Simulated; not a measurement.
Input (RPA@PBE/def2-QZVPP): A basis named .json is the Basis Set Exchange file of that set.

Input:
```yaml
crystal:
  periodic: [false, false, false]
  atoms:
    - {symbol: Cl, position_ang: [-0.00000000, -0.00000000, -1.39210320]}
    - {symbol: Br, position_ang: [0.00000000, 0.00000000, 0.67616441]}
basis:
  gaussian:
    orbitals: def2-QZVPP.json
hamiltonian:
  xc: pbe
total_charge: 1
magnetization: {spin_polarized: true, initial_magnetization: 1}
correlation: {method: rpa, electrons: outside_noble_gas}
```

End of the output:

```
WARN dft: RAYON_NUM_THREADS=1 ignored (pool sized by the plan → 1); use --threads N
Functional definition: PBE
integrals: 0.22 GiB planned
1011 factors; integrals over basis functions are off by at most 6.5e-4 eV
mean field: 0.57 GiB planned
mean field evaluation 1: about -82542.2376 eV, gradient 2.2e1 eV
mean field evaluation 2: about -82542.2355 eV, gradient 2.2e1 eV
mean field evaluation 4: about -82543.9599 eV, gradient 1.1e1 eV
mean field evaluation 8: about -82544.5623 eV, gradient 7.2e-1 eV
mean field evaluation 16: about -82544.5647 eV, gradient 5.8e-4 eV
mean field evaluation 32: about -82540.8801 eV, gradient 1.4e1 eV
mean field -82544.56472886 eV, -3033.4568030700 hartree, gradient 5.8e-6 eV, S^2 0.751989; 2 other end points of the search recorded, 0 dependent functions left out
19 core orbitals not correlated
reference -82492.47006968 eV, -3031.5423596562 hartree; 7, 6 occupied and 133, 134 virtual orbitals, 1011 factors
Total energy: -82509.88219449 eV, -3032.1822434406 hartree
```
